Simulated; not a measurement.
Results of a calculation; reference values are marked as such.
At8+, configuration [Xe] 4f14 5d9.

Code: a radial shooting solver on a logarithmic mesh with Libxc functionals. Model: scalar-relativistic Kohn-Sham, PBEsol, spin-polarised, spherical densities, finite nucleus; open shells are filled with parallel spins first (spin-orbit coupling, left out, can overturn this in heavy ions); Fermi nuclear charge, rms radius 5.5391 fm.

Energy parts (hartree):
total: -22837.9549
kinetic: 26071.3501
electron-nucleus: -56905.0560
Hartree: 8397.2834
exchange-correlation: -401.5324

Orbitals (lengths in bohr, moments of r in powers of bohr; r(max) is where P^2 peaks; r(90%) holds 90 % of the orbital's charge):
orbital  occ.  eigenvalue (hartree)       <r^4>    r(max)      <r>  r(90%)
1s up       1             -3525.592   2.957e-07  0.009306  0.01529  0.0281
1s down     1             -3525.592   2.957e-07  0.009306  0.01529  0.0281
2s up       1             -642.5584  0.00004201   0.05435  0.06433   0.100
2s down     1             -642.5531  0.00004201   0.05435  0.06433   0.100
2p up       3             -547.4249  0.00003571   0.04556  0.05883  0.0961
2p down     3             -547.4204  0.00003571   0.04556  0.05883  0.0961
3s up       1             -159.8238    0.001497    0.1533   0.1660   0.244
3s down     1             -159.8213    0.001497    0.1533   0.1660   0.244
3p up       3             -132.8190    0.001699    0.1542   0.1685   0.252
3p down     3             -132.8163    0.001699    0.1542   0.1685   0.252
3d up       5             -106.4586    0.001304    0.1257   0.1528   0.237
3d down     5             -106.4545    0.001304    0.1257   0.1528   0.237
4s up       1             -40.69297     0.03185    0.3435   0.3633   0.520
4s down     1             -40.68781     0.03185    0.3435   0.3633   0.520
4p up       3             -31.84089     0.04307    0.3636   0.3884   0.562
4p down     3             -31.83595     0.04305    0.3636   0.3884   0.562
4d up       5             -21.96587     0.05641    0.3683   0.4062   0.603
4d down     5             -21.96011     0.05636    0.3684   0.4062   0.603
4f up       7             -11.15943     0.07971    0.3271   0.4169   0.655
4f down     7             -11.15262     0.07944    0.3271   0.4167   0.655
5s up       1             -10.79332      0.6663    0.7345   0.7840    1.11
5s down     1             -10.76619      0.6647    0.7340   0.7834    1.11
5p up       3              -8.20422       1.098    0.8160   0.8828    1.26
5p down     3              -8.17295       1.096    0.8154   0.8824    1.26
5d up       5              -5.27020       2.430    0.9485    1.061    1.54
5d down     4              -5.23709       2.441    0.9480    1.061    1.55
6s up       0              -4.03972       12.08     1.557    1.637    2.29
6s down     0              -4.01907       12.20     1.560    1.641    2.29
6p up       0              -3.28974       20.73     1.787    1.873    2.62
6p down     0              -3.27418       20.95     1.791    1.878    2.63

The highest occupied level is 5d down at -142.51 eV. Summed over all electrons, <r^2> = 24.76 bohr^2, which gives a Langevin (diamagnetic) susceptibility term of -19.6 x 10^-6 cm^3/mol. For comparison, the ionisation energy in NIST's Atomic Spectra Database is 149 eV (theoretical). In exact Kohn-Sham theory the highest level is minus the ionisation energy, but local and semilocal functionals leave it too shallow, through self-interaction and a potential that decays too fast; potentials with the right tail come closer. The spin density at the nucleus is -9.416 e/bohr^3 (1s -0.263, 2s -1.784, 3s -0.010, 4s 1.647, 5s -9.007). The electron density at the nucleus is 3.801e+06 e/bohr^3 (large components only).

Run time: the run behind this needed 0.35 s of wall time on one thread (processor not recorded).
